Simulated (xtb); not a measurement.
xtb input (GFN1-xTB):

```bash
xtb mol.xyz --gfn 1 --sp --chrg -1 --uhf 0
```
mol.xyz:
```
4

Sn    -0.18070202    -0.06619543     0.31402801
F      1.82466234     0.14524483     0.28065493
F     -0.25944832    -1.35532571    -1.23492295
F     -0.56131392     1.57783327    -0.79033206
```

End of the output:

```
         :::::::::::::::::::::::::::::::::::::::::::::::::::::
         ::                     SUMMARY                     ::
         :::::::::::::::::::::::::::::::::::::::::::::::::::::
         :: total energy             -18.299950089640 Eh    ::
         :: gradient norm              0.025442432860 Eh/a0 ::
         :: HOMO-LUMO gap              6.621229996331 eV    ::
         ::.................................................::
         :: SCC energy               -18.301455174454 Eh    ::
         :: -> electrostatic           0.240157989348 Eh    ::
         :: repulsion energy           0.002168858079 Eh    ::
         :: dispersion energy         -0.000663773266 Eh    ::
         :: halogen bond corr.         0.000000000000 Eh    ::
         :: add. restraining           0.000000000000 Eh    ::
         :: total charge              -1.000000000000 e     ::
         :::::::::::::::::::::::::::::::::::::::::::::::::::::

           -------------------------------------------------
          |                Property Printout                |
           -------------------------------------------------

    * Orbital Energies and Occupations

         #    Occupation            Energy/Eh            Energy/eV
      -------------------------------------------------------------
         1        2.0000           -0.7133258             -19.4106
         2        2.0000           -0.5375657             -14.6279
         3        2.0000           -0.5375657             -14.6279
         4        2.0000           -0.5046892             -13.7333
         5        2.0000           -0.2718806              -7.3982
         6        2.0000           -0.2718806              -7.3982
         7        2.0000           -0.2680452              -7.2939
         8        2.0000           -0.2591922              -7.0530
         9        2.0000           -0.2591922              -7.0530
        10        2.0000           -0.2521523              -6.8614
        11        2.0000           -0.2521523              -6.8614
        12        2.0000           -0.2520406              -6.8584
        13        2.0000           -0.2242464              -6.1021 (HOMO)
        14                          0.0190793               0.5192 (LUMO)
        15                          0.0190793               0.5192
        16                          0.0950928               2.5876
        17                          0.2101703               5.7190
        18                          0.2172481               5.9116
        19                          0.2172481               5.9116
Note: The following floating-point exceptions are signalling: IEEE_DENORMAL
normal termination of xtb
        20                          0.5420439              14.7498
        21                          0.5420439              14.7498
      -------------------------------------------------------------
                  HL-Gap            0.2433257 Eh            6.6212 eV
             Fermi-level           -0.1025835 Eh           -2.7914 eV

  Mulliken/CM5 charges         n(s)   n(p)   n(d)
     1Sn    0.49559  0.56352   1.979  1.069  0.456
     2F    -0.49853 -0.52117   1.850  5.649  0.000
     3F    -0.49853 -0.52117   1.850  5.649  0.000
     4F    -0.49853 -0.52117   1.850  5.649  0.000

Wiberg/Mayer (AO) data.
largest (>0.10) Wiberg bond orders for each atom

 ---------------------------------------------------------------------------
     #   Z sym  total        # sym  WBO       # sym  WBO       # sym  WBO
 ---------------------------------------------------------------------------
     1  50 Sn   2.558 --     3 F    0.853     4 F    0.853     2 F    0.853
     2   9 F    0.886 --     1 Sn   0.853
     3   9 F    0.886 --     1 Sn   0.853
     4   9 F    0.886 --     1 Sn   0.853
 ---------------------------------------------------------------------------

Topologies differ in total number of bonds
Writing topology from bond orders to xtbtopo.mol

 dipole moment from electron density (au)
     X       Y       Z
  -1.4356  -0.5259   2.4948  total (Debye):    7.437

           -------------------------------------------------
          | TOTAL ENERGY              -18.299950089640 Eh   |
          | GRADIENT NORM               0.025442432860 Eh/α |
          | HOMO-LUMO GAP               6.621229996331 eV   |
           -------------------------------------------------

------------------------------------------------------------------------
------------------------------------------------------------------------
 total:
 SCF:
```
